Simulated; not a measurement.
Reactions of `[NH2][AlH][SiH3]`.

Computed with an electronic-structure code on PBE0-D4/def2-TZVP structures; ΔE is electronic, products minus reactants. CCSD(T)/CBS is the MP2 limit (def2-TZVPP, def2-QZVPP) plus CCSD(T) − MP2 in def2-TZVPP, frozen cores. This one scheme is used for every species. No spin–orbit coupling; open shells (•) take unrestricted orbitals. For Br outer-core shells are correlated without core-valence functions, which leaves a few kJ/mol of doubt a bond. Scalar relativity is left out up to krypton. One conformer a species, not always the lowest.

(1) Order these by ΔE at CCSD(T)/CBS, lowest first. (An estimate is asked.)
A. `[NH2][AlH][SiH3]` → `[NH2][AlH2]` + `[SiH2]`
B. `[NH2][AlH][SiH3]` + `O[SiH3]` → `[SiH3][O][AlH][SiH3]` + NH₃
C. `[NH2][AlH][SiH3]` + `BO` → `B[O][AlH][NH2]` + SiH₄
D. `[NH2][AlH][SiH3]` + `[OH][Al]([F])[SH]` → `[F][Al]([SH])[O][SiH3]` + `[NH2][AlH2]`
E. `[NH2][AlH][SiH3]` → `[NH2][AlH]`• + `[SiH3]`•
F. `[NH2][AlH][SiH3]` + H₂O → `[OH][AlH][SiH3]` + NH₃
G. `[NH2][AlH][SiH3]` + HBr → `[NH2][AlH][Br]` + SiH₄
H. `[NH2][AlH][SiH3]` + `COB(N)O` → `COB(N)O[SiH3]` + `[NH2][AlH2]`

Largest T1 diagnostic: 0.015, for `[SiH3]`•.

Results:

(1) G (-164.4 kJ/mol), C (-131.0 kJ/mol), D (-101.8 kJ/mol), H (-81.2 kJ/mol), B (-64.5 kJ/mol), F (-38.7 kJ/mol), A (+243.6 kJ/mol), E (+312.6 kJ/mol).

Wall-clock times of runs on species here: PBE0-D4/def2-TZVP vibrational analysis (17 runs), 0.8 s to 2.2 min each. They ran on 2 to 4 threads of various AMD EPYC and Arm Neoverse processors (where recorded). Some shared hosts; development build.
